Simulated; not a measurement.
Reactions of ClH$_{5}$OSSi$_{2}$, SMILES `O[SiH2]S[SiH2]Cl`.

Calculated with an electronic-structure code (gas phase, PBE0-D4/def2-TZVP geometries, no zero-point term in ΔE). CCSD(T)/CBS adds triple-zeta CCSD(T) − MP2 to the extrapolated MP2 energy (def2 sets, frozen cores). This one scheme is used for every species. No spin–orbit coupling; open shells (•) take unrestricted orbitals. One conformer a species, not always the lowest.

Task: Order these by ΔE at CCSD(T)/CBS, lowest first. (Best estimate.)
A. `O[SiH2]S[SiH2]Cl` + CH₄ → `C[SiH2]S[SiH2]Cl` + H₂O
B. `O[SiH2]S[SiH2]Cl` + `NCF` → `FCN[SiH2]Cl` + `O[SiH2]S`
C. `O[SiH2]S[SiH2]Cl` + CH₃OH → `CO[SiH2]S[SiH2]O` + HCl
D. `O[SiH2]S[SiH2]Cl` + H–F → `O[SiH2]S[SiH2]F` + HCl
E. `O[SiH2]S[SiH2]Cl` → `[OH]`• + `[SiH2]S[SiH2]Cl`•
F. `O[SiH2]S[SiH2]Cl` + `N[Si](O)(Cl)Cl` → `O[SiH2]N[Si](O)(Cl)Cl` + `S[SiH2]Cl`
G. `O[SiH2]S[SiH2]Cl` → `O[SiH2]S` + `[SiH]Cl`

Result: D (-34.5 kJ/mol), C (-6.4 kJ/mol), F (+1.8 kJ/mol), B (+18.4 kJ/mol), A (+102.2 kJ/mol), G (+268.0 kJ/mol), E (+551.5 kJ/mol).

Largest T1 diagnostic: 0.014, for `[SiH2]S[SiH2]Cl`•.

Wall times of runs on species here: PBE0-D4/def2-TZVP vibrational analysis (13 runs), 0.8 s to 4.3 min each. They ran on 2 to 4 threads of various AMD EPYC and Arm Neoverse processors (where recorded). Some shared hosts; development build.
